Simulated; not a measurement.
Problem. Coulomb parameter of the 4d shell of the cadmium ion Cd2+ in the model configuration [Kr] 4d8.5 5p1.5, as a second difference U = [E(n + 0.25) + E(n - 0.25) - 2 E(n)] / (0.25)^2 with all orbitals relaxed. "Bare": the charge of the atom changes with n. "Screened": the 5p shell takes up the change at fixed total charge, which measures U(4d,4d) + U(5p,5p) - 2 U(4d,5p). Method: scalar-relativistic Kohn-Sham, PBE, spin-unpolarised, spherical densities, finite nucleus; Fermi nuclear charge, rms radius 4.6087 fm; computed with a radial shooting solver on a logarithmic mesh with Libxc functionals. Estimate both.

Solution. U(bare) = 15.014 eV, U(screened by 5p) = 3.782 eV, against the Slater integral F0(4d,4d) = 20.723 eV with frozen orbitals.

Run times: 5 timed runs behind this took 0.11 s of wall time each, on one thread (processor not recorded).
